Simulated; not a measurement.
Reactions of `N[SiH](O)Cl`.

Gas-phase electronic energies from the program, PBE0-D4/def2-TZVP geometries. CCSD(T)/CBS is the MP2 limit (def2-TZVPP, def2-QZVPP) plus CCSD(T) − MP2 in def2-TZVPP, frozen cores. This one scheme is used for every species, atoms too. DFT in def2-TZVPP. No spin–orbit coupling; open shells (•) take unrestricted orbitals. Spin–orbit coupling would lower the free atoms: a little for F. One conformer a species, not always the lowest.

```tsv
reaction	CCSD/CBS(def2) (kcal/mol)	PBE0-D4 (kcal/mol)	HF/CBS(def2) (kcal/mol)
`N[SiH](O)Cl` + CH₃SH → `CS[SiH](N)O` + HCl	11.9	10.8	15.3
`N[SiH](O)Cl` + `N[SiH2]S` → `N[SiH2]S[SiH](N)O` + HCl	6.7	3.8	12.9
`N[SiH](O)Cl` + `CCl` → `N[SiH](Cl)CCl` + H₂O	26.8	25.1	32.6
`N[SiH](O)Cl` + F• → `N[Si](O)Cl`• + H–F	-40.2	-42.2	-16.5
`N[SiH](O)Cl` + `F[SiH3]` → `N[SiH](O)[SiH2]F` + HCl	32.5	29.2	37.2
`N[SiH](O)Cl` + NH₃ → `N[SiH](N)Cl` + H₂O	9.6	9.3	11.4
`N[SiH](O)Cl` + `C=N` → `C=N[SiH](N)Cl` + H₂O	14.4	13.4	16.8
`N[SiH](O)Cl` + `[CH3]`• → `[NH][SiH](O)Cl`• + CH₄	8.4	6.8	4.3
`N[SiH](O)Cl` + CH₄ → `C[SiH](N)O` + HCl	27.8	27.8	30.1
`N[SiH](O)Cl` + CH₃OH → `CO[SiH](O)Cl` + NH₃	-11.4	-10.5	-12.1
```

**Question.** Give the CCSD(T)/CBS values in the same order. (An estimate is asked.)

**Answer.** The program gave: 11.3, 5.3, 25.9, -42.2, 32.0, 9.5, 13.9, 8.5, 27.7, -11.5 kcal/mol.

Largest T1 diagnostic: 0.013, for `N[Si](O)Cl`•.

Wall-clock times of runs on species here: PBE0-D4/def2-TZVP relaxation (23 runs), 0.65 s to 3 min each. They ran on 2 to 4 threads of various AMD EPYC, Arm Neoverse and Intel Xeon processors (where recorded), plus one NVIDIA H100 GPU for 2 of the runs. Some shared hosts and GPUs; development build.
